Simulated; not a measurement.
Reactions of H3OSb (`[OH][SbH2]`).

Program: an electronic-structure code. Geometries: PBE0-D4/def2-TZVP. ΔE: electronic, gas phase. CCSD(T)/CBS is the MP2 limit (def2-TZVPP, def2-QZVPP) plus CCSD(T) − MP2 in def2-TZVPP, frozen cores. This one scheme is used for every species, atoms too. DFT in def2-TZVPP. Open shells (•) are unrestricted, without spin–orbit coupling. Spin–orbit coupling would lower the free atoms: a little for O. def2 core potentials past Kr. Bonds to Sb are less sure, by a few kJ/mol each and by 10 to 20 or more in all where they break to atoms, as the def2 sets lack core-valence functions. One conformer a species, not always the lowest.

```json
{"reaction": "`[OH][SbH2]` + `[SiH3]Cl` → `Cl[SiH2][SbH2]` + H₂O", "LDA (SPW92) (eV)": "-0.57", "CCSD(T)/CBS(def2) (eV)": "-0.46"}
{"reaction": "`[OH][SbH2]` + `NC=O` → `O=C[NH][SbH2]` + H₂O", "LDA (SPW92) (eV)": "-0.08", "CCSD(T)/CBS(def2) (eV)": "-0.10"}
{"reaction": "`[OH][SbH2]` + `N[SiH](O)F` → `N[SiH](F)[O][SbH2]` + H₂O", "LDA (SPW92) (eV)": "-0.13", "CCSD(T)/CBS(def2) (eV)": "-0.22"}
{"reaction": "`[OH][SbH2]` → 3 H• + O• + Sb•", "LDA (SPW92) (eV)": "16.00", "CCSD(T)/CBS(def2) (eV)": "13.70"}
{"reaction": "`[OH][SbH2]` + CH₃SH → `C[S][SbH2]` + H₂O", "LDA (SPW92) (eV)": "-0.56", "CCSD(T)/CBS(def2) (eV)": "-0.55"}
{"reaction": "`[OH][SbH2]` + `C=N` → `C=[N][SbH2]` + H₂O", "LDA (SPW92) (eV)": "0.07", "CCSD(T)/CBS(def2) (eV)": "0.11"}
{"reaction": "`[OH][SbH2]` → `[OH]`• + `[SbH2]`•", "LDA (SPW92) (eV)": "4.29", "CCSD(T)/CBS(def2) (eV)": "3.54"}
{"reaction": "`[OH][SbH2]` + HCl → `[Cl][SbH2]` + H₂O", "LDA (SPW92) (eV)": "-0.68", "CCSD(T)/CBS(def2) (eV)": "-0.72"}
```

Largest T1 diagnostic: 0.017, for `O=C[NH][SbH2]`.

Wall times of runs on species here (2 to 10 atoms): PBE0-D4/def2-TZVPP single point (16 runs), 0.2 to 6 s each; MP2/def2-QZVPP single point (6 runs), 4.6 to 25 s each. They ran on 2 to 4 threads of various AMD EPYC, Arm Neoverse and Intel Xeon processors (where recorded). Some hosts were shared with other jobs. The program was a development build.
